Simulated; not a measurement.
The numbers below are computed, except where a source is named.
Species: Sr3+. Configuration: [Ar] 3d10 4s1.5 4p5.5 (fractional occupations, a model configuration). Code: a radial shooting solver on a logarithmic mesh with Libxc functionals. Model: Dirac Kohn-Sham, HCTH/407, spin-unpolarised, spherical densities, finite nucleus; open shells fill j = l - 1/2 first; Fermi nuclear charge, rms radius 4.224 fm.

Normalised radial functions P(r) = r R(r) (large component), r in bohr:

| r | 4p1/2 |
|---|---|
| 0.003731 | 0.0046 |
| 0.004858 | 0.0071 |
| 0.006275 | 0.0108 |
| 0.008171 | 0.0167 |
| 0.01064 | 0.0257 |
| 0.01374 | 0.0388 |
| 0.0179 | 0.0588 |
| 0.02312 | 0.0861 |
| 0.0301 | 0.1243 |
| 0.03889 | 0.1709 |
| 0.05063 | 0.2246 |
| 0.06593 | 0.2730 |
| 0.08517 | 0.2952 |
| 0.1109 | 0.2639 |
| 0.1433 | 0.1558 |
| 0.1865 | -0.0397 |
| 0.241 | -0.2679 |
| 0.3138 | -0.4435 |
| 0.4086 | -0.4374 |
| 0.5278 | -0.1978 |
| 0.6872 | 0.2300 |
| 0.8877 | 0.6553 |
| 1.156 | 0.9135 |
| 1.493 | 0.8861 |
| 1.944 | 0.6268 |
| 2.532 | 0.3201 |
| 3.27 | 0.1188 |
| 4.258 | 0.0261 |

4p1/2: eigenvalue -51.830 eV, 2 radial nodes at r = 0.178, 0.601 bohr, <r> = 1.46 bohr, 90 % of the charge inside 2.16 bohr.

Timing: the run behind this took 0.17 s (wall time) on one thread (processor not recorded).
